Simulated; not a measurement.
Someone proposes this structure and relaxes it. IrO, multiplicity 6.

```xyz
2

Ir    -0.0439    -0.0199    -0.9455
O      0.0439     0.0199     0.9455
```
Charge 0, spin multiplicity 6.

Problem. Does this structure survive relaxation with PBE0/def2-TZVP with def2 ECPs, unrestricted, and what comes out?

Solution. After 5 energy evaluations the energy has fallen by 2.20 kcal/mol and the intended bonds are there. The end point (C∞v): minimum.

Final geometry:
Bond lengths (Å): Ir1–O2 1.809.

At this level the state lies 33.2 kcal/mol above the end found at multiplicity 4. At the end point <S²> = 8.77. Spin–orbit coupling is left out, which matters for heavy atoms. Bonds are judged by distance (1.2 times the sum of covalent radii, 1.32 for bridging hydrogen, 1.5 where pieces are held stiffly; atoms across a flat four-ring of two O, N, S or halogen bridges, and doubly bridged s-block atoms, are not joined).
